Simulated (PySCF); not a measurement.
A PySCF script (with the pyscf-properties extension) for the NMR shieldings of `C1C([Si@H]([SiH2][SiH2]O)Br)C1`, C3H11BrOSi3, on a GFN2-xTB geometry:

```python
import basis_set_exchange as bse
import numpy as np
from pyscf import gto, dft
from pyscf.prop import nmr

atoms = """
O     3.865764    1.263335    0.316380
Si    2.252471    1.111016    0.202414
Si    1.640016   -1.116635    0.280075
Si   -0.629225   -1.537865    0.523595
Br   -1.136024   -3.559054   -0.322703
C    -1.759851   -0.357970   -0.411196
C    -1.586212    1.118848   -0.198450
C    -2.798815    0.433138    0.331808
H     4.475765    0.905864   -0.320407
H     1.843031    1.890658    1.366084
H     1.779767    1.761481   -1.025844
H     2.298463   -1.860930    1.369702
H     2.088815   -1.848698   -0.921747
H    -1.144239   -1.684233    1.888737
H    -2.035435   -0.652690   -1.418223
H    -1.696309    1.778200   -1.046762
H    -0.837462    1.454105    0.506410
H    -3.747758    0.615221   -0.150278
H    -2.882564    0.295459    1.400046
"""
names = dict.fromkeys(["O", "Si", "Br", "C", "H"], "pcSseg-1")
basis = {el: gto.basis.parse(bse.get_basis(n, elements=[el], fmt="nwchem")) for el, n in names.items()}
mol = gto.M(atom=atoms, basis=basis, charge=0, verbose=0)
mf = dft.RKS(mol, xc="PBE0")
mf.grids.level = 2
mf.grids.alignment = dft.numint.BLKSIZE   # the property module wants whole blocks of grid points
mf.conv_tol = 1e-9
mf.kernel()

calc = nmr.RKS(mf)   # GIAO
C = mf.mo_coeff
Co = C[:, mf.mo_occ > 0]
resp = mf.gen_response(singlet=True, hermi=2)
def vind(x):   # induced exchange potential for any number of trial vectors
    d = np.einsum("pi,xij,qj->xpq", C, 2 * x.reshape(-1, C.shape[1], Co.shape[1]), Co, optimize=True)
    return np.einsum("xpq,pi,qj->xij", resp(d - d.transpose(0, 2, 1)), C, Co, optimize=True).ravel()
mo1, _ = nmr.rhf.solve_mo1(calc, with_cphf=vind)
sigma = calc.kernel(mo1)
for i, s in enumerate(sigma):   # ppm
    print("%2d %-2s %9.2f" % (i, mol.atom_pure_symbol(i), np.trace(s) / 3))
```

Problem. What does it print?

Solution. 
```
 0 O     331.07
 1 Si    375.67
 2 Si    466.51
 3 Si    335.32
 4 Br   2676.29
 5 C     183.22
 6 C     181.49
 7 C     175.77
 8 H      31.37
 9 H      26.36
10 H      25.98
11 H      28.14
12 H      28.14
13 H      26.47
14 H      31.60
15 H      31.09
16 H      32.30
17 H      30.73
18 H      31.26
```

These numbers come from an equivalent density-fitted implementation of the same equations, which agrees with the script to about 0.01 ppm for H and up to a few tenths of a ppm for heavy atoms, so last digits may differ.

Relativistic effects, spin–orbit coupling among them, are left out; they matter for Br and for the light atoms bonded to it.

Size and cost of the density-fitted run: 236 basis functions, 2.1 min wall time on 1 thread of an Arm Neoverse N1, shared host; peak memory 1.1 GiB.
